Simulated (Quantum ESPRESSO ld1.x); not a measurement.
The numbers below are computed, except where a source is named.
All-electron atom: Bk I in [Rn] 5f(up 4.5, down 4.5) 7s2 (fractional occupations, a model configuration). Level of theory: scalar-relativistic Kohn-Sham, LDA (Slater exchange, Perdew-Wang correlation), spin-polarised, spherical densities, point nucleus (ld1.x of Quantum ESPRESSO 7.5).

Normalised radial functions P(r) = r R(r), r in bohr:

r	5f
0.002583	0.0000
0.003031	0.0000
0.003557	0.0000
0.004175	0.0000
0.004899	0.0000
0.005749	0.0000
0.006747	0.0000
0.007917	0.0001
0.009291	0.0001
0.01099	0.0003
0.0129	0.0004
0.01514	0.0008
0.01776	0.0014
0.02084	0.0024
0.02446	0.0041
0.0287	0.0069
0.03368	0.0115
0.03953	0.0190
0.04639	0.0306
0.05444	0.0484
0.06388	0.0745
0.07497	0.1113
0.08868	0.1638
0.1041	0.2272
0.1221	0.3014
0.1433	0.3793
0.1682	0.4486
0.1974	0.4915
0.2316	0.4881
0.2718	0.4208
0.319	0.2804
0.3743	0.0714
0.4392	-0.1854
0.5155	-0.4550
0.6049	-0.6953
0.7155	-0.8756
0.8397	-0.9573
0.9854	-0.9515
1.156	-0.8758
1.357	-0.7561
1.592	-0.6180
1.869	-0.4817
2.193	-0.3599
2.574	-0.2588
3.02	-0.1796
3.544	-0.1202
4.159	-0.0774
4.92	-0.0464
5.774	-0.0268
6.775	-0.0144
7.951	-0.0070
9.331	-0.0031
10.95	-0.0012
12.85	-0.0004

5f: eigenvalue -3.736 eV, 1 radial node at r = 0.392 bohr, <r> = 1.25 bohr, 90 % of the charge inside 2.05 bohr.

Time and hardware: the calculation behind this needed 1.2 s of wall time on one thread of Intel Xeon at 2.6 GHz. The host was shared with other jobs.
